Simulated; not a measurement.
C3H9BO can be A, `CC(C)BO`, or B, `BOC(C)C`.

Computed with an electronic-structure code on PBE0-D4/def2-TZVP structures; ΔE is electronic, products minus reactants. CCSD(T)/CBS is the MP2 limit (def2-TZVPP, def2-QZVPP) plus CCSD(T) − MP2 in def2-TZVPP, frozen cores. Functionals use def2-TZVPP. B3LYP here is the variant with VWN-RPA as its local correlation; programs differ in this. Each species was taken in one conformer, which may not be the lowest.

A:

Z-matrix (Å, degrees):
```
C
C 1 1.530
H 1 1.094 2 110.8
H 1 1.093 2 112.1 3 -120.2
H 1 1.094 2 110.9 3 119.4
C 2 1.530 1 110.4 3 -62.5
B 2 1.574 1 110.0 3 58.9
H 2 1.100 1 108.2 3 179.2
H 6 1.094 2 110.9 1 -56.8
H 6 1.094 2 110.8 1 62.5
H 6 1.093 2 112.1 1 -177.3
O 7 1.354 2 124.0 1 119.0
H 7 1.203 2 120.7 1 -60.9
H 12 0.962 7 112.9 2 0.1
```

B:

Z-matrix (Å, degrees):
```
C
O 1 1.430
C 1 1.512 2 108.3
C 1 1.512 2 108.3 3 -122.5
H 1 1.097 2 108.1 3 118.7
B 2 1.338 1 122.4 3 -119.4
H 3 1.092 1 110.4 2 -179.9
H 3 1.092 1 110.8 2 60.0
H 3 1.093 1 110.3 2 -60.0
H 4 1.092 1 110.8 2 -60.1
H 4 1.092 1 110.4 2 179.8
H 4 1.092 1 110.3 2 59.9
H 6 1.204 2 120.3 1 -0.0
H 6 1.197 2 117.1 1 180.0
```

Problem. Which is lower in electronic energy at CCSD(T)/CBS, and by how much? (Best estimate.)

Solution. The calculation gave: A, by 13.4 kcal/mol.

Problem. Give E(B) − E(A) in kcal/mol with B3LYP, B3LYP-D4, CCSD(T)/def2-SVP, ωB97M-V, LDA (SPW92), PBE-D4, MP2/def2-TZVPP. (Best estimate.)

Solution. The calculation gave: B3LYP 11.9, B3LYP-D4 12.0, CCSD(T)/def2-SVP 11.6, ωB97M-V 13.2, LDA (SPW92) 13.2, PBE-D4 13.6, MP2/def2-TZVPP 14.3. None reverses the order clearly.

Problem. Does the order hold for the free energy at 298.15 K (harmonic terms from PBE0-D4)? (Estimate.)

Solution. The calculation gave: Yes: G(B) − G(A) = +13.0 kcal/mol, for one conformer each. Modes under 60 cm⁻¹, often nearly free rotors, make the harmonic entropy too high.

Largest T1 diagnostic: 0.012.

In def2-TZVPP, CCSD(T) changes the Hartree–Fock value by +2.6 kcal/mol (the triples alone add +0.0 kcal/mol) and MP2 changes it by +3.8 kcal/mol. At CCSD(T), def2-SVP lies −1.8 kcal/mol from the extrapolated value and def2-TZVPP −0.3 kcal/mol.

Wall-clock times of runs on species here (14 atoms): PBE-D4/def2-TZVPP single point (2 runs), 2.3 to 2.9 s each; B3LYP-D4/def2-TZVPP single point (2 runs), 4.1 to 5 s each; B97M-V/def2-TZVPP single point (2 runs), 8.5 to 10 s each; wB97M-V/def2-TZVPP single point (2 runs), 11 to 13 s each; MP2/def2-QZVPP single point (2 runs), 31 to 40 s each; CCSD(T)/def2-TZVPP single point (2 runs), 3.6 to 4.3 min each. They ran on 4 threads of Arm Neoverse V1 (where recorded). Some hosts were shared, so the times are rough. The program was a development build.
